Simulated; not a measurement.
Reactions of C2H5F3Si (`CC(F)(F)[SiH2]F`).

Computed with an electronic-structure code on PBE0-D4/def2-TZVP structures; ΔE is electronic, products minus reactants. CCSD(T)/CBS adds triple-zeta CCSD(T) − MP2 to the extrapolated MP2 energy (def2 sets, frozen cores). This one scheme is used for every species. DFT in def2-TZVPP. No spin–orbit coupling; open shells (•) take unrestricted orbitals. For Ge, Se outer-core shells are correlated without core-valence functions, which leaves a few kJ/mol of doubt a bond. Scalar relativity is left out up to krypton. Each species was taken in one conformer, which may not be the lowest.

| reaction | B2PLYP (eV) | MP2/CBS(def2) (eV) | PBE-D4 (eV) | r2SCAN-D4 (eV) |
| --- | --- | --- | --- | --- |
| `CC(F)(F)[SiH2]F` → `CC(F)(F)F` + `[SiH2]` | 3.60 | 3.95 | 3.58 | 3.76 |
| `CC(F)(F)[SiH2]F` → `C[C](F)F`• + `F[SiH2]`• | 3.48 | 3.84 | 3.44 | 3.35 |
| `CC(F)(F)[SiH2]F` → `C[SiH2]C(F)(F)F` | 1.37 | 1.47 | 1.19 | 1.26 |
| `CC(F)(F)[SiH2]F` + `B[SeH]` → `B[Se][SiH2]F` + `CC(F)F` | -0.94 | -1.04 | -0.90 | -0.92 |
| `CC(F)(F)[SiH2]F` → `F[C]F` + `C[SiH2]F` | 2.19 | 2.45 | 2.34 | 2.39 |
| `CC(F)(F)[SiH2]F` + `C[NH][GeH3]` → `C[N]([GeH3])[SiH2]F` + `CC(F)F` | -1.22 | -1.29 | -1.10 | -1.17 |
| `CC(F)(F)[SiH2]F` + H₂Se → `CC(F)(F)[SeH]` + `F[SiH3]` | 0.22 | 0.18 | 0.23 | 0.23 |
| `CC(F)(F)[SiH2]F` + `C[SiH](F)CF` → `C[SiH](F)[SiH2]F` + `CC(F)(F)CF` | -0.09 | -0.07 | -0.16 | -0.14 |
| `CC(F)(F)[SiH2]F` → `CC[Si](F)(F)F` | -4.79 | -5.07 | -4.45 | -4.72 |
| `CC(F)(F)[SiH2]F` + `O[SiH](O)[NH][GeH3]` → `O[SiH](O)N[SiH2]F` + `C[C](F)(F)[GeH3]` | -0.65 | -0.68 | -0.65 | -0.68 |

Task: Give the CCSD(T)/CBS values in the same order. (Estimate.)

Result: the program gave: 3.68, 3.75, 1.40, -0.96, 2.26, -1.24, 0.22, -0.12, -4.88, -0.66 eV.

Largest T1 diagnostic: 0.017, for `F[C]F`.

Wall times of runs on species here (3 to 13 atoms): PBE-D4/def2-TZVPP single point (23 runs), 0.3 to 14 s each on 2 to 4 threads, plus one NVIDIA H100 GPU for 3 of the runs; PBE0-D4/def2-TZVP vibrational analysis (17 runs), 0.9 s to 3.1 min each on 2 to 4 threads, plus one NVIDIA H100 GPU for one of the runs. They ran on various AMD EPYC, Arm Neoverse and Intel Xeon processors (where recorded). Some hosts and some GPUs were shared, and the program was a development build.
